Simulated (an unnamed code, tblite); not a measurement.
Spin states of trans-PdMe(PMe3)2F (C₇H₂₁FP₂Pd), formally d⁸, each relaxed with PBE-D4/def2-SVP in the unnamed code. Electronic energies in the gas phase.

In the def2 sets Pd takes a core potential, while STO-3G treats all electrons; there is no spin–orbit coupling. The xTB rows come from tblite. Correlated methods freeze 18 core orbitals; core or outer-core shells of Pd are correlated, in sets that lack core-valence functions. The name describes the singlet; other states may take another shape.

Singlet geometry:

```xyz
32

Pd    0.199   -0.071    0.075
C     1.743   -1.014    1.019
H     2.372   -0.300    1.593
H     2.407   -1.554    0.312
H     1.327   -1.758    1.736
P    -0.219    1.473    1.713
C     0.716    1.602    3.294
C    -0.153    3.150    0.968
C    -1.984    1.312    2.200
H     0.313    2.405    3.943
H     1.782    1.811    3.074
H     0.662    0.634    3.830
H     0.894    3.411    0.716
H    -0.737    3.059    0.030
H    -0.586    3.926    1.631
H    -2.527    1.247    1.235
H    -2.136    0.372    2.764
H    -2.338    2.175    2.800
F    -1.408    0.877   -0.860
P     0.134   -1.390   -1.795
C    -1.538   -2.147   -1.891
C     0.179   -0.307   -3.277
C     1.309   -2.762   -2.153
H    -1.736   -2.611   -2.878
H    -2.235   -1.306   -1.704
H    -1.659   -2.900   -1.089
H    -0.536    0.507   -3.040
H     1.191    0.126   -3.397
H    -0.115   -0.843   -4.202
H     2.338   -2.355   -2.217
H     1.282   -3.496   -1.324
H     1.060   -3.273   -3.105
```

Triplet geometry:

```xyz
32

Pd   -0.0578   -0.2219   -0.4546
C    -2.1333   -0.9303   -0.3570
H    -2.7363   -0.4331   -1.1421
H    -2.4777   -0.6423    0.6552
H    -2.1557   -2.0299   -0.4914
P    -0.4425    1.9982   -1.1259
C    -0.7656    2.5975   -2.8434
C    -1.8941    2.6065   -0.1727
C     0.9100    3.0816   -0.5017
H    -0.9771    3.6871   -2.8635
H    -1.6343    2.0520   -3.2625
H     0.1153    2.3852   -3.4807
H    -2.8096    2.0815   -0.5074
H    -1.6948    2.3308    0.8816
H    -2.0303    3.7029   -0.2718
H     1.0916    2.7327    0.5346
H     1.8275    2.9219   -1.1009
H     0.6347    4.1570   -0.5133
F     0.1433    0.6949    1.4408
P     0.9924   -2.0063    0.6596
C     2.5187   -1.4069    1.4986
C    -0.0791   -2.4584    2.0855
C     1.4672   -3.6388   -0.0637
H     2.8797   -2.1083    2.2795
H     2.2282   -0.4352    1.9459
H     3.3166   -1.2340    0.7504
H    -0.3203   -1.5029    2.5919
H    -1.0206   -2.9105    1.7184
H     0.4267   -3.1552    2.7848
H     0.5717   -4.1121   -0.5131
H     2.2152   -3.4843   -0.8659
H     1.8902   -4.3192    0.7047
```

Only these spin states were relaxed.

Second-order perturbation terms are unreliable where d shells bring near-degenerate states, and here MP2/def2-SVP lies more than 0.4 eV from the median of the functionals without such a term.

(1) Estimate which spin state lies lowest at each of these levels, and by how much: GFN1-xTB; GFN2-xTB; HF/STO-3G; HF/def2-SVP; PBE-D4/def2-SVP; PBE0-D4/def2-SVP; MP2/def2-SVP.

Results:

(1) 
```csv
level,triplet − singlet (kcal/mol),lowest of these,remarks
GFN1-xTB,49.1,singlet,–
GFN2-xTB,45.7,singlet,–
HF/STO-3G,-3.9,triplet,–
HF/def2-SVP,29.6,singlet,test for broken spin undecided (singlet)
PBE-D4/def2-SVP,49.6,singlet,–
PBE0-D4/def2-SVP,49.1,singlet,–
MP2/def2-SVP,61.4,singlet,test for broken spin undecided (singlet)
```

The xTB methods have no spin-polarisation term.

Run times on Intel Xeon at 2.7 GHz: PBE-D4/def2-SVP single point in the unnamed code (2 runs), 6 to 7.5 s each on 6 threads; PBE0-D4/def2-SVP single point in the unnamed code (2 runs), 11 to 14 s each on 6 threads; MP2/def2-SVP single point in the unnamed code (2 runs), 14 to 30 s each on 6 threads; PBE-D4/def2-SVP relaxation in the unnamed code (2 runs), 21 s to 4.2 min each on 6 threads. The hosts were shared with other jobs. The unnamed code was a development build.
